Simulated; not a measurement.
## Worked example: GaH2Cl + C3H10AlN → GaH2(NH2) + C3H8AlCl

Species: GaH2Cl `[Cl][GaH2]`, singlet; C3H10AlN `C[CH](C)[AlH][NH2]`, singlet; GaH2(NH2), singlet; C3H8AlCl `C[CH](C)[AlH][Cl]`, singlet. The partners trade Cl for NH2: Ga–Cl and Al–NH2 bonds give way to Ga–NH2 and Al–Cl.

Shapes, held fixed at every level: PBE0-D4/def2-TZVP. Flexible molecules stand in one conformer, not always the lowest. Programs: an electronic-structure code. Electronic energies: no zero-point or thermal term.

At CCSD(T)/def2-TZVPP; 1 Eh = 2625.50 kJ/mol:

```
  species   energy (Eh)
   GaH2Cl  -2384.429188
 C3H10AlN   -416.821588
GaH2(NH2)  -1980.546097
 C3H8AlCl   -820.704668
```

Task: Work out ΔE of the reaction at this level.

Result: 
1. Products less reactants: (-1980.546097) + (-820.704668) − [(-2384.429188) + (-416.821588)] = 0.000011 Eh = 0.0 kJ/mol.

Other levels give -3.5 (MP2/def2-SVP) to +9.5 kJ/mol (HF/def2-TZVPP). No measured value is set beside it here. Relativity is left out for Ga unless named. Correlated rows may include outer-core shells of Ga, which these sets cover unevenly.

Cost: 23 timed runs behind this (inputs of 4 to 15 atoms) took 0.35 s to 3.3 min of wall time each (median 5.5 s), on 2 to 4 threads of various AMD EPYC and Arm Neoverse processors (where recorded), plus one NVIDIA H100 GPU for 5 of the runs. Some hosts and some GPUs were shared with other jobs. The program was a development build.
